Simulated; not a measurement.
The multiplicity was assumed; other spin states weren't computed. def2 core potentials replace the inner electrons of I, Pd.

Species: C10H14I2O4Pd with the pieces (SMILES) CC(=O)C=C(C)[O-], II (charge 0, multiplicity 1).

The numbers are results of r2SCAN-D4/def2-SVP run with an electronic-structure code, not measurements. No frequencies were computed at this level.

Input:
```yaml
crystal:
  periodic: [false, false, false]
  atoms:
    - { symbol: Pd, position_ang: [0.009421, 0.000164, -0.646031] }
    - { symbol: C, position_ang: [3.479388, 2.471185, -0.115725] }
    - { symbol: C, position_ang: [2.625611, 1.241667, -0.307995] }
    - { symbol: O, position_ang: [1.416923, 1.442937, -0.626388] }
    - { symbol: C, position_ang: [3.234726, -0.001313, -0.115505] }
    - { symbol: C, position_ang: [2.623607, -1.243892, -0.304203] }
    - { symbol: C, position_ang: [3.47437, -2.474552, -0.106176] }
    - { symbol: O, position_ang: [1.414861, -1.44391, -0.623061] }
    - { symbol: H, position_ang: [2.909729, 3.358142, -0.380728] }
    - { symbol: H, position_ang: [4.374601, 2.410906, -0.729842] }
    - { symbol: H, position_ang: [3.783253, 2.539334, 0.92744] }
    - { symbol: H, position_ang: [4.273343, -0.001707, 0.175135] }
    - { symbol: H, position_ang: [4.370075, -2.419057, -0.720018] }
    - { symbol: H, position_ang: [3.777377, -2.53916, 0.937509] }
    - { symbol: H, position_ang: [2.902587, -3.361157, -0.367891] }
    - { symbol: C, position_ang: [-3.474433, 2.474094, -0.227104] }
    - { symbol: C, position_ang: [-2.616114, 1.243465, -0.390031] }
    - { symbol: O, position_ang: [-1.396739, 1.443676, -0.66555] }
    - { symbol: C, position_ang: [-3.232664, 0.001051, -0.218898] }
    - { symbol: C, position_ang: [-2.615825, -1.242086, -0.383924] }
    - { symbol: C, position_ang: [-3.473972, -2.472017, -0.214976] }
    - { symbol: O, position_ang: [-1.39694, -1.443115, -0.660631] }
    - { symbol: H, position_ang: [-2.896753, 3.359672, -0.479134] }
    - { symbol: H, position_ang: [-3.80745, 2.546655, 0.806886] }
    - { symbol: H, position_ang: [-4.352045, 2.411928, -0.865912] }
    - { symbol: H, position_ang: [-4.280986, 0.001385, 0.034584] }
    - { symbol: H, position_ang: [-3.838404, -2.521165, 0.809622] }
    - { symbol: H, position_ang: [-4.331898, -2.428544, -0.881939] }
    - { symbol: H, position_ang: [-2.886298, -3.361012, -0.429739] }
    - { symbol: I, position_ang: [-0.020711, 0.002349, 1.967762] }
    - { symbol: I, position_ang: [-0.048839, 0.004176, 4.802565] }
basis:
  gaussian: { orbitals: def2-svp }
hamiltonian:
  xc: r2scan
  dispersion: d4
relax:
  max_steps: 150
```

Output:

```
[...]
mean field -38454.79283034 eV, -1413.1875709201 hartree, gradient 1.1e-5 eV, S^2 0.000000; 0 other end points of the search recorded, 0 dependent functions left out
reference -38454.79285322 eV, -1413.1875717609 hartree; 87, 87 occupied and 262, 262 virtual orbitals, 3880 factors
relax step  14: F+E_penalty+E_count = -38455.12853417 eV  Δ(F+E_penalty+E_count) = -8.096e-3 eV  max|allowed force component| = 1.818e-1 eV/Å  Δτ_max = 0.0450 Å  (36 SCF iters, accepted)
these checks for a lower state are left out or cut short: starts, cluster_reference, orbital_swaps, neighbouring_geometries, increment
3880 factors; their error is unknown
mean field -38454.79889721 eV, -1413.1877938735 hartree, gradient 2.4e-5 eV, S^2 0.000000; 0 other end points of the search recorded, 0 dependent functions left out
reference -38454.79892005 eV, -1413.1877947131 hartree; 87, 87 occupied and 262, 262 virtual orbitals, 3880 factors
relax step  15: F+E_penalty+E_count = -38455.13510416 eV  Δ(F+E_penalty+E_count) = -6.570e-3 eV  max|allowed force component| = 4.672e-2 eV/Å  Δτ_max = 0.0388 Å  (37 SCF iters, accepted)
these checks for a lower state are left out or cut short: starts, cluster_reference, orbital_swaps, neighbouring_geometries, increment
3880 factors; their error is unknown
mean field evaluation 128: about -38454.8025 eV, gradient 3.3e-4 eV
mean field -38454.80245463 eV, -1413.1879246065 hartree, gradient 9.5e-6 eV, S^2 0.000000; 0 other end points of the search recorded, 0 dependent functions left out
reference -38454.80247746 eV, -1413.1879254454 hartree; 87, 87 occupied and 262, 262 virtual orbitals, 3880 factors
relax step  16: F+E_penalty+E_count = -38455.13913775 eV  Δ(F+E_penalty+E_count) = -4.034e-3 eV  max|allowed force component| = 6.241e-2 eV/Å  Δτ_max = 0.0554 Å  (36 SCF iters, accepted)
these checks for a lower state are left out or cut short: starts, cluster_reference, orbital_swaps, neighbouring_geometries, increment
3880 factors; their error is unknown
mean field -38454.79021536 eV, -1413.1874748215 hartree, gradient 1.4e-5 eV, S^2 0.000000; 0 other end points of the search recorded, 0 dependent functions left out
reference -38454.79023819 eV, -1413.1874756605 hartree; 87, 87 occupied and 262, 262 virtual orbitals, 3880 factors
relax step  17: F+E_penalty+E_count = -38455.12806815 eV  Δ(F+E_penalty+E_count) = +1.107e-2 eV  max|allowed force component| = 3.628e-1 eV/Å  Δτ_max = 0.1489 Å  (35 SCF iters, rejected (line search))
these checks for a lower state are left out or cut short: starts, cluster_reference, orbital_swaps, neighbouring_geometries, increment
3880 factors; their error is unknown
mean field -38454.80372618 eV, -1413.1879713350 hartree, gradient 9.6e-6 eV, S^2 0.000000; 0 other end points of the search recorded, 0 dependent functions left out
reference -38454.80374899 eV, -1413.1879721732 hartree; 87, 87 occupied and 262, 262 virtual orbitals, 3880 factors
relax step  18: F+E_penalty+E_count = -38455.14025707 eV  Δ(F+E_penalty+E_count) = -1.119e-3 eV  max|allowed force component| = 2.518e-1 eV/Å  Δτ_max = 0.0744 Å  (36 SCF iters, accepted)
these checks for a lower state are left out or cut short: starts, cluster_reference, orbital_swaps, neighbouring_geometries, increment
3880 factors; their error is unknown
mean field -38454.80866976 eV, -1413.1881530081 hartree, gradient 2.5e-5 eV, S^2 0.000000; 0 other end points of the search recorded, 0 dependent functions left out
reference -38454.80869257 eV, -1413.1881538464 hartree; 87, 87 occupied and 262, 262 virtual orbitals, 3880 factors
relax step  19: F+E_penalty+E_count = -38455.14540127 eV  Δ(F+E_penalty+E_count) = -5.144e-3 eV  max|allowed force component| = 8.886e-2 eV/Å  Δτ_max = 0.0479 Å  (36 SCF iters, accepted)
these checks for a lower state are left out or cut short: starts, cluster_reference, orbital_swaps, neighbouring_geometries, increment
3880 factors; their error is unknown
mean field -38454.81061787 eV, -1413.1882246000 hartree, gradient 2.5e-5 eV, S^2 0.000000; 0 other end points of the search recorded, 0 dependent functions left out
reference -38454.81064070 eV, -1413.1882254387 hartree; 87, 87 occupied and 262, 262 virtual orbitals, 3880 factors
relax step  20: F+E_penalty+E_count = -38455.14743414 eV  Δ(F+E_penalty+E_count) = -2.033e-3 eV  max|allowed force component| = 6.763e-2 eV/Å  Δτ_max = 0.0239 Å  (37 SCF iters, accepted)
these checks for a lower state are left out or cut short: starts, cluster_reference, orbital_swaps, neighbouring_geometries, increment
3880 factors; their error is unknown
mean field evaluation 160: about -38454.9308 eV, gradient 2.7e0 eV
mean field -38454.81168483 eV, -1413.1882638100 hartree, gradient 2.6e-5 eV, S^2 0.000000; 0 other end points of the search recorded, 0 dependent functions left out
reference -38454.81170767 eV, -1413.1882646494 hartree; 87, 87 occupied and 262, 262 virtual orbitals, 3880 factors
relax step  21: F+E_penalty+E_count = -38455.14843900 eV  Δ(F+E_penalty+E_count) = -1.005e-3 eV  max|allowed force component| = 1.071e-1 eV/Å  Δτ_max = 0.0401 Å  (37 SCF iters, accepted)
these checks for a lower state are left out or cut short: starts, cluster_reference, orbital_swaps, neighbouring_geometries, increment
3880 factors; their error is unknown
mean field -38454.81317830 eV, -1413.1883186940 hartree, gradient 2.5e-5 eV, S^2 0.000000; 0 other end points of the search recorded, 0 dependent functions left out
reference -38454.81320115 eV, -1413.1883195337 hartree; 87, 87 occupied and 262, 262 virtual orbitals, 3880 factors
relax step  22: F+E_penalty+E_count = -38455.14978828 eV  Δ(F+E_penalty+E_count) = -1.349e-3 eV  max|allowed force component| = 8.890e-2 eV/Å  Δτ_max = 0.0329 Å  (36 SCF iters, accepted)
these checks for a lower state are left out or cut short: starts, cluster_reference, orbital_swaps, neighbouring_geometries, increment
3880 factors; their error is unknown
mean field -38454.81410293 eV, -1413.1883526737 hartree, gradient 1.1e-5 eV, S^2 0.000000; 0 other end points of the search recorded, 0 dependent functions left out
reference -38454.81412578 eV, -1413.1883535133 hartree; 87, 87 occupied and 262, 262 virtual orbitals, 3880 factors
relax step  23: F+E_penalty+E_count = -38455.15062210 eV  Δ(F+E_penalty+E_count) = -8.338e-4 eV  max|allowed force component| = 6.358e-2 eV/Å  Δτ_max = 0.0100 Å  (39 SCF iters, accepted)
these checks for a lower state are left out or cut short: starts, cluster_reference, orbital_swaps, neighbouring_geometries, increment
3880 factors; their error is unknown
mean field -38454.81536053 eV, -1413.1883988896 hartree, gradient 1.3e-5 eV, S^2 0.000000; 0 other end points of the search recorded, 0 dependent functions left out
reference -38454.81538338 eV, -1413.1883997291 hartree; 87, 87 occupied and 262, 262 virtual orbitals, 3880 factors
relax step  24: F+E_penalty+E_count = -38455.15170127 eV  Δ(F+E_penalty+E_count) = -1.079e-3 eV  max|allowed force component| = 4.065e-2 eV/Å  Δτ_max = 0.0333 Å  (36 SCF iters, accepted)
these checks for a lower state are left out or cut short: starts, cluster_reference, orbital_swaps, neighbouring_geometries, increment
3880 factors; their error is unknown
mean field evaluation 192: about -38454.8161 eV, gradient 2.6e-3 eV
mean field -38454.81608539 eV, -1413.1884255275 hartree, gradient 2.5e-5 eV, S^2 0.000000; 0 other end points of the search recorded, 0 dependent functions left out
reference -38454.81610823 eV, -1413.1884263671 hartree; 87, 87 occupied and 262, 262 virtual orbitals, 3880 factors
relax step  25: F+E_penalty+E_count = -38455.15231073 eV  Δ(F+E_penalty+E_count) = -6.095e-4 eV  max|allowed force component| = 3.553e-2 eV/Å  Δτ_max = 0.0303 Å  (36 SCF iters, accepted)
these checks for a lower state are left out or cut short: starts, cluster_reference, orbital_swaps, neighbouring_geometries, increment
3880 factors; their error is unknown
mean field -38454.81647848 eV, -1413.1884399733 hartree, gradient 2.5e-5 eV, S^2 0.000000; 0 other end points of the search recorded, 0 dependent functions left out
reference -38454.81650133 eV, -1413.1884408129 hartree; 87, 87 occupied and 262, 262 virtual orbitals, 3880 factors
relax step  26: F+E_penalty+E_count = -38455.15257534 eV  Δ(F+E_penalty+E_count) = -2.646e-4 eV  max|allowed force component| = 4.148e-2 eV/Å  Δτ_max = 0.0375 Å  (36 SCF iters, accepted)
these checks for a lower state are left out or cut short: starts, cluster_reference, orbital_swaps, neighbouring_geometries, increment
3880 factors; their error is unknown
mean field -38454.81662017 eV, -1413.1884451805 hartree, gradient 1.8e-5 eV, S^2 0.000000; 0 other end points of the search recorded, 0 dependent functions left out
reference -38454.81664302 eV, -1413.1884460200 hartree; 87, 87 occupied and 262, 262 virtual orbitals, 3880 factors
relax step  27: F+E_penalty+E_count = -38455.15274353 eV  Δ(F+E_penalty+E_count) = -1.682e-4 eV  max|allowed force component| = 1.907e-2 eV/Å  Δτ_max = 0.0018 Å  (30 SCF iters, accepted)
these checks for a lower state are left out or cut short: starts, cluster_reference, orbital_swaps, neighbouring_geometries, increment
3880 factors; their error is unknown
mean field -38454.81662120 eV, -1413.1884452181 hartree, gradient 1.2e-5 eV, S^2 0.000000; 0 other end points of the search recorded, 0 dependent functions left out
reference -38454.81664404 eV, -1413.1884460577 hartree; 87, 87 occupied and 262, 262 virtual orbitals, 3880 factors
relax step  28: F+E_penalty+E_count = -38455.15279434 eV  Δ(F+E_penalty+E_count) = -5.082e-5 eV  max|allowed force component| = 1.974e-2 eV/Å  Δτ_max = 0.0051 Å  (40 SCF iters, accepted)
these checks for a lower state are left out or cut short: starts, cluster_reference, orbital_swaps, neighbouring_geometries, increment
3880 factors; their error is unknown
mean field -38454.81664916 eV, -1413.1884462458 hartree, gradient 1.3e-5 eV, S^2 0.000000; 0 other end points of the search recorded, 0 dependent functions left out
reference -38454.81667201 eV, -1413.1884470854 hartree; 87, 87 occupied and 262, 262 virtual orbitals, 3880 factors
relax step  29: F+E_penalty+E_count = -38455.15283687 eV  Δ(F+E_penalty+E_count) = -4.253e-5 eV  max|allowed force component| = 5.223e-3 eV/Å  Δτ_max = 0.0071 Å  (38 SCF iters, accepted)
3880 factors; their error is unknown
mean field evaluation 224: about -38394.7953 eV, gradient 1.3e2 eV
mean field -38454.81664916 eV, -1413.1884462458 hartree, gradient 2.6e-5 eV, S^2 0.000000; 1 other end points of the search recorded, 0 dependent functions left out
reference -38454.81667201 eV, -1413.1884470854 hartree; 87, 87 occupied and 262, 262 virtual orbitals, 3880 factors
Total energy: -38455.15285972 eV, -1413.2008017558 hartree
Atom 0 at     0.006617    -0.000794    -0.425134 Å, force    -0.000160     0.000899     0.000034 eV/Å
Atom 1 at     3.431038     2.510211    -0.192561 Å, force     0.001559    -0.000025    -0.000079 eV/Å
Atom 2 at     2.615821     1.249928    -0.278371 Å, force     0.002936    -0.004471    -0.001397 eV/Å
Atom 3 at     1.363630     1.454947    -0.423995 Å, force    -0.001422     0.002729    -0.000615 eV/Å
Atom 4 at     3.250337    -0.001754    -0.191151 Å, force     0.000751     0.002416     0.002412 eV/Å
Atom 5 at     2.614740    -1.253100    -0.273343 Å, force    -0.004671     0.000702    -0.001730 eV/Å
Atom 6 at     3.428545    -2.513886    -0.182141 Å, force     0.003031     0.001147     0.000542 eV/Å
Atom 7 at     1.362243    -1.457649    -0.418314 Å, force     0.005223    -0.001596     0.000340 eV/Å
Atom 8 at     3.176079     3.168926    -1.036144 Å, force    -0.000057     0.001582    -0.001523 eV/Å
Atom 9 at     4.509831     2.311819    -0.184552 Å, force    -0.002415    -0.000241     0.000588 eV/Å
Atom 10 at     3.151382     3.046505     0.728504 Å, force     0.000018     0.000918     0.001388 eV/Å
Atom 11 at     4.333267    -0.001950    -0.061522 Å, force     0.000055    -0.000184     0.000636 eV/Å
Atom 12 at     4.507612    -2.316823    -0.175657 Å, force    -0.003017     0.000551     0.000327 eV/Å
Atom 13 at     3.148827    -3.045460     0.741625 Å, force    -0.000270    -0.001291     0.001668 eV/Å
Atom 14 at     3.172199    -3.176163    -1.022437 Å, force    -0.000002    -0.002948    -0.002538 eV/Å
Atom 15 at    -3.421344     2.513006    -0.299970 Å, force    -0.002743    -0.001138    -0.000497 eV/Å
Atom 16 at    -2.604972     1.251994    -0.360124 Å, force     0.001103    -0.003868     0.002262 eV/Å
Atom 17 at    -1.348589     1.456015    -0.466464 Å, force    -0.002431     0.002036    -0.001356 eV/Å
Atom 18 at    -3.242845     0.000850    -0.292162 Å, force    -0.000580     0.001486     0.001800 eV/Å
Atom 19 at    -2.605944    -1.251043    -0.354154 Å, force     0.001549     0.001774    -0.004416 eV/Å
Atom 20 at    -3.423303    -2.511124    -0.288029 Å, force    -0.001186     0.001515     0.000730 eV/Å
Atom 21 at    -1.349783    -1.456575    -0.460409 Å, force    -0.002857    -0.002072     0.001072 eV/Å
Atom 22 at    -3.139815     3.171064    -1.135530 Å, force     0.000136     0.002844    -0.002314 eV/Å
Atom 23 at    -3.169793     3.049420     0.629087 Å, force     0.000199     0.000953     0.001398 eV/Å
Atom 24 at    -4.500083     2.315637    -0.325217 Å, force     0.003203    -0.000456     0.000441 eV/Å
Atom 25 at    -4.329289     0.001463    -0.196329 Å, force    -0.000030     0.000194     0.000768 eV/Å
Atom 26 at    -3.173127    -3.042544     0.644241 Å, force     0.000071    -0.001610     0.002420 eV/Å
Atom 27 at    -4.501824    -2.313088    -0.315453 Å, force     0.001780     0.000519     0.000587 eV/Å
Atom 28 at    -3.141328    -3.174030    -1.119571 Å, force     0.000232    -0.002503    -0.002773 eV/Å
Atom 29 at    -0.038390     0.004474     2.464331 Å, force    -0.000020     0.000141     0.001058 eV/Å
Atom 30 at    -0.081938     0.009821     5.271050 Å, force     0.000017    -0.000003    -0.001234 eV/Å
Dipole moment:     0.014303    -0.001571    -0.919731 e Å
```

Cost: roughly 40 core-minutes.
